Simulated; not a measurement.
Start from `[OH][Y]([OH])[F]` and change one atom or group to get `[CH3][Y]([OH])[OH]`.

PBE0-D4/def2-TZVP geometries, multiplicity 1. Each molecule was computed in one conformer, which needn't be the lowest.

Elements past krypton have def2 core potentials.

| property | `[OH][Y]([OH])[F]` |
| --- | --- |
| HOMO energy (B3LYP/def2-TZVPP) / eV | -8.18 |
| size of the dipole moment (ωB97M-V/def2-TZVPP) / D | 2.42 |
| HOMO energy (PBE/def2-TZVPP) / eV | -6.77 |
| HOMO–LUMO gap (PBE/def2-TZVPP) / eV | 4.35 |
| HOMO–LUMO gap (ωB97M-V/def2-TZVPP) / eV | 10.52 |
| zero-point energy (PBE0-D4/def2-TZVP) / kJ/mol | 69.2 |

Q: Give the same properties after the change, and the shifts. (Best estimate.)

A: the program gave:
```
                                          property  `[CH3][Y]([OH])[OH]`  shift
               HOMO energy (B3LYP/def2-TZVPP) / eV                 -6.01   2.17
size of the dipole moment (ωB97M-V/def2-TZVPP) / D                  2.47   0.05
                 HOMO energy (PBE/def2-TZVPP) / eV                 -4.99   1.78
               HOMO–LUMO gap (PBE/def2-TZVPP) / eV                  2.74  -1.61
           HOMO–LUMO gap (ωB97M-V/def2-TZVPP) / eV                  8.21  -2.31
    zero-point energy (PBE0-D4/def2-TZVP) / kJ/mol                 151.9   82.7
```

With PBE0 the HOMO rises by 2.21 eV and the LUMO rises by 0.16 eV, so the gap narrows by about 2.05 eV. PBE moves the HOMO by 1.78 eV and ωB97M-V by 2.42 eV. The zero-point energy changes by 82.7 kJ/mol with +9 modes. Dipoles are sizes alone; their direction can turn.

B3LYP here is the variant with VWN-RPA as its local correlation; programs differ in this.

Wall times of runs on species here (6 to 9 atoms): PBE0-D4/def2-TZVPP single point (2 runs), 1.4 to 2.2 s each; B97M-V/def2-TZVPP single point (2 runs), 6 to 9.5 s each; wB97M-V/def2-TZVPP single point (2 runs), 7.5 to 11 s each; PBE0-D4/def2-TZVP relaxation (2 runs), 22 to 35 s each; PBE0-D4/def2-TZVP vibrational analysis (2 runs), 37 to 81 s each. They ran on 4 threads of Arm Neoverse V1 (where recorded). Some hosts were shared, so the times are rough. The program was a development build.
